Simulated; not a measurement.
The numbers below are computed, except where a source is named.
Coulomb parameter of the 6d shell of the rutherfordium ion Rf+ in the model configuration [Rn] 5f14 6d2 7s1, as a second difference U = [E(n + 1) + E(n - 1) - 2 E(n)] / (1)^2 with all orbitals relaxed. "Bare": the charge of the atom changes with n. "Screened": the 7s shell takes up the change at fixed total charge, which measures U(6d,6d) + U(7s,7s) - 2 U(6d,7s). Code: a radial shooting solver on a logarithmic mesh with Libxc functionals. Model: Dirac Kohn-Sham, LDA (Slater exchange, Perdew-Wang correlation), spin-unpolarised, spherical densities, finite nucleus; open shells are shared between the two j in proportion to 2j + 1; Fermi nuclear charge, rms radius 5.95 fm (estimated from 0.836 A^(1/3) + 0.57 fm).

case,configuration,E - E(n) (eV)
start,[Rn] 5f14 6d2 7s1,0.000
bare +1,[Rn] 5f14 6d3 7s1,-5.352
bare -1,[Rn] 5f14 6d1 7s1,13.099
screened +1,[Rn] 5f14 6d3,3.373
screened -1,[Rn] 5f14 6d1 7s2,-3.144

U(bare) = 7.747 eV, U(screened by 7s) = 0.229 eV.

Timing: 5 timed runs behind this took 0.22 to 0.25 s of wall time each (median 0.23 s), on one thread (processor not recorded).
